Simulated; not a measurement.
Other settings, tried on SiHMe2(N(SiMe3)2) (C8H25NSi3).

```yaml
crystal:
  periodic: [false, false, false]
  atoms:
    - {symbol: Si, position_ang: [0.771225, 1.639369, 0.772672]}
    - {symbol: H, position_ang: [0.580604, 1.663364, 2.256343]}
    - {symbol: C, position_ang: [2.617411, 1.714822, 0.418883]}
    - {symbol: H, position_ang: [3.058987, 2.641854, 0.820841]}
    - {symbol: H, position_ang: [2.833458, 1.682969, -0.661370]}
    - {symbol: H, position_ang: [3.134272, 0.860964, 0.885963]}
    - {symbol: C, position_ang: [-0.073833, 3.194623, 0.129967]}
    - {symbol: H, position_ang: [0.227466, 3.468500, -0.891177]}
    - {symbol: H, position_ang: [0.188504, 4.037709, 0.791335]}
    - {symbol: H, position_ang: [-1.170469, 3.085446, 0.148245]}
    - {symbol: N, position_ang: [0.067759, 0.127507, 0.194742]}
    - {symbol: Si, position_ang: [-0.571905, -1.018001, 1.392689]}
    - {symbol: C, position_ang: [-0.469093, -2.799164, 0.779458]}
    - {symbol: C, position_ang: [0.421317, -1.004778, 2.994688]}
    - {symbol: C, position_ang: [-2.362074, -0.587049, 1.782712]}
    - {symbol: Si, position_ang: [-0.063691, -0.235502, -1.534069]}
    - {symbol: C, position_ang: [0.274843, 1.280335, -2.602355]}
    - {symbol: C, position_ang: [-1.815094, -0.779283, -1.971620]}
    - {symbol: C, position_ang: [1.186853, -1.544656, -2.051881]}
    - {symbol: H, position_ang: [0.581016, -3.122905, 0.692010]}
    - {symbol: H, position_ang: [-0.965469, -2.994663, -0.182140]}
    - {symbol: H, position_ang: [-0.948570, -3.447116, 1.532919]}
    - {symbol: H, position_ang: [1.506467, -1.035644, 2.800783]}
    - {symbol: H, position_ang: [0.164060, -1.907182, 3.575360]}
    - {symbol: H, position_ang: [0.217194, -0.130255, 3.629358]}
    - {symbol: H, position_ang: [-2.999167, -0.656580, 0.886262]}
    - {symbol: H, position_ang: [-2.784215, -1.255893, 2.551471]}
    - {symbol: H, position_ang: [-2.434588, 0.446018, 2.162265]}
    - {symbol: H, position_ang: [-0.503858, 2.050371, -2.492163]}
    - {symbol: H, position_ang: [0.266357, 0.954395, -3.656470]}
    - {symbol: H, position_ang: [1.253532, 1.751139, -2.418697]}
    - {symbol: H, position_ang: [-2.529581, 0.030189, -1.746985]}
    - {symbol: H, position_ang: [-1.884468, -0.993597, -3.051453]}
    - {symbol: H, position_ang: [-2.152334, -1.678480, -1.434746]}
    - {symbol: H, position_ang: [1.152334, -1.703813, -3.143010]}
    - {symbol: H, position_ang: [1.016374, -2.516850, -1.566677]}
    - {symbol: H, position_ang: [2.208357, -1.218152, -1.794141]}
basis:
  gaussian: {orbitals: "6-31++G**"}
hamiltonian: {xc: {name: HSE06}, dispersion: d4}
scf: {lower_state_search: full}
```

```sh
$ dft run in.yaml --threads 2 --pin off --events-out ev --progress --plain --max-ram 31744MiB --backend cuda --devices 0, --max-vram 18GiB
```

It prints (some lines left out):

```
Functional definition: HSE06
  name "HSE06"
  cite "Heyd, Scuseria & Ernzerhof, J. Chem. Phys. 118, 8207 (2003) doi:10.1063/1.1564060"
  cite "Krukau, Vydrov, Izmaylov & Scuseria, J. Chem. Phys. 125, 224106 (2006) doi:10.1063/1.2404663"
  cite "Heyd & Scuseria, J. Chem. Phys. 120, 7274 (2004) doi:10.1063/1.1668634"
  cite "Ernzerhof & Perdew, J. Chem. Phys. 109, 3313 (1998) doi:10.1063/1.476928"
  cite "Perdew, Burke & Ernzerhof, Phys. Rev. Lett. 77, 3865 (1996) doi:10.1103/PhysRevLett.77.3865"
  parent pbe
  parameter a = 0.25
  parameter omega = 0.11/bohr
  # The whole range is PBE's own exchange, as in plane waves. The composition of these papers is wPBEh.
  exchange = pbe_x - a*pbe_x_sr(omega) + a*exact_x_sr(omega)
  correlation = pbe_c
4127 factors; their error is unknown
310 factors; integrals over basis functions are off by at most 3.0e-7 eV
mean field evaluation 1: about -33762.6040 eV, gradient 1.4e2 eV
mean field evaluation 2: about -33720.5519 eV, gradient 1.8e2 eV
mean field evaluation 4: about -33807.7400 eV, gradient 1.2e1 eV
mean field evaluation 8: about -33808.0589 eV, gradient 4.6e-1 eV
mean field evaluation 16: about -33808.1101 eV, gradient 2.9e-4 eV
mean field -33808.11006906 eV, -1242.4251290779 hartree, gradient 7.5e-5 eV, S^2 0.000000; 0 other end points of the search recorded, 0 dependent functions left out
reference -33808.11021116 eV, -1242.4251342999 hartree; 61, 61 occupied and 329, 329 virtual orbitals, 4127 factors
Total energy: -33809.14937370 eV, -1242.4633228188 hartree
```

Run time 3.4 s (2 threads of AMD EPYC 7R13 on a shared host and a share (18 GiB) of an NVIDIA H100 80GB HBM3), peak host memory 1.1 GiB.

The 6-31G sets use Cartesian d functions. HSE06 is defined as in plane-wave codes, on full-range PBE exchange.
